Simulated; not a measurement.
Values are calculated unless marked as measured or tabulated.
Isoelectronic series with 9 electrons, each ion in its NIST ground configuration. Level of theory: Dirac Kohn-Sham, PBEsol, spin-unpolarised, spherical densities, finite nucleus; open shells fill j = l - 1/2 first; Fermi nuclear charge, rms radius of each element as measured or else 0.836 A^(1/3) + 0.57 fm (a radial shooting solver on a logarithmic mesh with Libxc functionals). Total energies (hartree) and orbital eigenvalues (hartree):

[
 {"ion": "F", "configuration": "[He] 2s2 2p5", "E (hartree)": "-99.44873", "2p3/2": "-0.40521", "2p1/2": "-0.40755", "2s1/2": "-1.09205"},
 {"ion": "Cl8+", "configuration": "[He] 2s2 2p5", "E (hartree)": "-432.91803", "2p3/2": "-13.83405", "2p1/2": "-13.90272", "2s1/2": "-15.96308"},
 {"ion": "Mn16+", "configuration": "[He] 2s2 2p5", "E (hartree)": "-1011.25512", "2p3/2": "-43.39784", "2p1/2": "-43.81363", "2s1/2": "-47.30016"},
 {"ion": "As24+", "configuration": "[He] 2s2 2p5", "E (hartree)": "-1840.17039", "2p3/2": "-89.05009", "2p1/2": "-90.49457", "2s1/2": "-95.46667"},
 {"ion": "Nb32+", "configuration": "[He] 2s2 2p5", "E (hartree)": "-2928.36130", "2p3/2": "-150.8777", "2p1/2": "-154.6455", "2s1/2": "-161.1879"},
 {"ion": "In40+", "configuration": "[He] 2s2 2p5", "E (hartree)": "-4287.88615", "2p3/2": "-229.0177", "2p1/2": "-237.2747", "2s1/2": "-245.5019"},
 {"ion": "La48+", "configuration": "[He] 2s2 2p5", "E (hartree)": "-5934.9338", "2p3/2": "-323.6516", "2p1/2": "-339.7638", "2s1/2": "-349.8256"},
 {"ion": "Tb56+", "configuration": "[He] 2s2 2p5", "E (hartree)": "-7890.9746", "2p3/2": "-435.0050", "2p1/2": "-463.9753", "2s1/2": "-476.0625"},
 {"ion": "Ta64+", "configuration": "[He] 2s2 2p5", "E (hartree)": "-10184.4327", "2p3/2": "-563.3492", "2p1/2": "-612.4217", "2s1/2": "-626.7652"},
 {"ion": "Tl72+", "configuration": "[He] 2s2 2p5", "E (hartree)": "-12853.6496", "2p3/2": "-709.0011", "2p1/2": "-788.5343", "2s1/2": "-805.4101"},
 {"ion": "Ac80+", "configuration": "[He] 2s2 2p5", "E (hartree)": "-15950.5441", "2p3/2": "-872.3265", "2p1/2": "-997.1077", "2s1/2": "-1016.770"},
 {"ion": "Bk88+", "configuration": "[He] 2s2 2p5", "E (hartree)": "-19548.2793", "2p3/2": "-1053.738", "2p1/2": "-1245.078", "2s1/2": "-1267.628"}
]

Time and hardware: 12 timed runs behind this needed 0.04 to 0.05 s of wall time each (median 0.04 s), on one thread (processor not recorded).
